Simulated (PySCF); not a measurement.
# `[C@H]1(O)[C@H](OC=O)[C@H]1F`, C₄H₅FO₃

Geometry:
```
atom   x (Å)   y (Å)   z (Å)
  O1   2.667   0.779   0.758
  C2   2.452   0.046  -0.158
  O3   1.267  -0.397  -0.563
  C4   0.133   0.044   0.145
  C5  -1.151   0.263  -0.625
  O6  -1.993   1.311  -0.334
  C7  -1.012  -0.923   0.290
  F8  -1.691  -0.878   1.471
  H9   3.222  -0.383  -0.819
 H10   0.368   0.690   0.985
 H11  -1.124   0.071  -1.690
 H12  -2.199   1.311   0.610
 H13  -0.945  -1.933  -0.090
```

Method used: PySCF 2.14.0, TDDFT BHandHLYP/def2-SVPD circular dichroism and optical rotation, one conformer, gas phase. Geometry: GFN2-xTB.

The molecule is flexible and this is one conformer; a measurement averages over conformers. States above about 9.2 eV (minus the energy of the highest occupied orbital) lie near or above the ionisation threshold and depend on the basis.

Stereocentres: C4 S, C5 S, C7 S.

Question: Give the optical rotatory dispersion at 633, 589.3, 546, 436, 405, 365, 355 nm.

Answer: [α] in deg dm⁻¹ (g/mL)⁻¹:
| λ (nm) | origin-invariant length gauge | modified velocity gauge | length gauge (centre of mass) | isotropic polarisability (au) |
| --- | --- | --- | --- | --- |
| 633 | -5.8 | -3.5 | -6.5 | 57.6 |
| 589.3 | -6.5 | -3.9 | -7.3 | 57.8 |
| 546 | -7.4 | -4.3 | -8.4 | 58.0 |
| 436 | -10.2 | -4.9 | -11.8 | 58.8 |
| 405 | -10.9 | -4.5 | -12.8 | 59.2 |
| 365 | -11.2 | -2.7 | -13.6 | 59.8 |
| 355 | -11.0 | -1.9 | -13.5 | 60.0 |

Question: And for the mirror image at 589.3 nm?

Answer: +6.5 deg dm⁻¹ (g/mL)⁻¹ (origin-invariant length gauge): the same size and the opposite sign.

Question: What is the molar rotation [Φ] = [α]·M/100 of the geometry above at 589.3 nm?

Answer: With M = 120.08 g/mol, -7.8 deg cm² dmol⁻¹ (origin-invariant length gauge).

The first excitation lies at 6.21 eV (200 nm) with R = +0.8 × 10⁻⁴⁰ esu² cm² (velocity form).

Timing: a run of the PySCF calculation behind this (13 atoms in its input) took 66 s of wall time on one thread of Arm Neoverse V2, with a peak memory of 0.92 GiB. The host was shared with other jobs, which can slow a run.
